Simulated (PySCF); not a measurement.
Structure with atom numbers: `[F:1]/[CH:2]=[CH:3]\[O:4][SiH2:5][O:6][CH2:7][SiH3:8]` (H(Xn): hydrogen on atom n).

Theory: geometry from GFN2-xTB, PBE0/pcSseg-1 with gauge-including orbitals, in PySCF 2.14.0 with density-fitted response routines (non-relativistic, no solvent, one averaged value for each set of equivalent atoms, single conformer).

Referencing at the same level of theory: $^{13}$C, $^{1}$H, $^{29}$Si vs TMS; $^{19}$F vs CFCl3; H2O for $^{17}$O.

```tsv
atoms	nucleus	count	δ (ppm)
H(Si8)	$^{1}$H	3	?
H(C3)	$^{1}$H	1	?
Si5	$^{29}$Si	1	-25.4
H(Si5)	$^{1}$H	2	5.05
O4	$^{17}$O	1	?
C3	$^{13}$C	1	132.9
Si8	$^{29}$Si	1	-71.7
O6	$^{17}$O	1	?
C2	$^{13}$C	1	142.6
C7	$^{13}$C	1	49.1
F1	$^{19}$F	1	-186.4
H(C2)	$^{1}$H	1	6.54
H(C7)	$^{1}$H	2	3.86
```

Q: Fill in the missing shifts.

A: 
- H(C3): 5.88 ppm, hydrogen on an alkene carbon bearing oxygen; olefinic region
- H(Si8): 3.98 ppm, hydrogen on a silicon bonded to C
- O4: 94.5 ppm, oxygen bonded to C, Si
- O6: 13.8 ppm, oxygen bonded to C, Si

Shifts are as computed. Against solution values, carbons near 30 ppm lie about +3 ppm off and those near 130 ppm about +5 ppm. Of 1211 compounds with measured shifts, 218 miss one by over three times the rms of a fit or turn the order of signals round; such compounds aren't used in these exercises. Unscaled 19F shifts against computed CFCl3 carry errors that often reach 10 to 50 ppm. Experimental scales use liquid or dissolved standards, which lie at an offset from isolated H2O (liquid H2O: subtract about 36 ppm).

The PBE0/pcSseg-1 NMR shielding run behind this (17 atoms in its input) took 72 s (wall time) on one thread of Arm Neoverse N1, with a peak memory of 0.85 GiB. The host was shared with other jobs.
